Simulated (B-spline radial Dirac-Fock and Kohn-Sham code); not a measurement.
# Auger decay of the M5 hole in Pa⁷⁺

System: protactinium as Pa⁷⁺, configuration [Xe] 4f14 5d10 6s2 6p4.

Level of theory: independent-particle rates on relativistic LDA orbitals of the hole state (multipoles up to L = 3, Coulomb Auger matrix elements, transition energies from Dirac-Fock); a radial B-spline solver. Kinetic energies are configuration averages from the vacuum level; the two-hole energies are estimated from single-hole states.

```csv
transition,kinetic energy (eV),width (meV),share (%)
M5-N1N5,1199.6,113,3.3
M5-N2N5,1360.8,115,3.4
M5-N1N7,1551.8,59.7,1.7
M5-N3N5,1582.9,167,4.9
M5-N2N7,1713.9,36.0,1.1
M5-N4N5,1839.6,240,7.0
M5-N5N5,1880.7,265,7.7
M5-N4N7,2193.1,144,4.2
M5-N5N6,2223.7,223,6.5
M5-N5N7,2236.2,362,10.6
M5-N5O3,–,38.8,1.1
M5-N5O4,2512.8,45.1,1.3
M5-N5O5,2521.3,84.9,2.5
M5-N6N7,2576.7,629,18.4
M5-N7N7,2587.7,430,12.5
M5-N7O5,2875.2,53.9,1.6
```

A dash stands for an energy that rests on an unreliable hole state.

The listed channels hold 88 % of the non-radiative rate. Summed by principal shells, of 3.43 eV in all: MNN 85.1 %, MNO 13.4 %, MOO 0.7 %, MNP 0.7 %.

Values without a named source are computed, but for edge energies of neutral atoms, which are taken from tables.
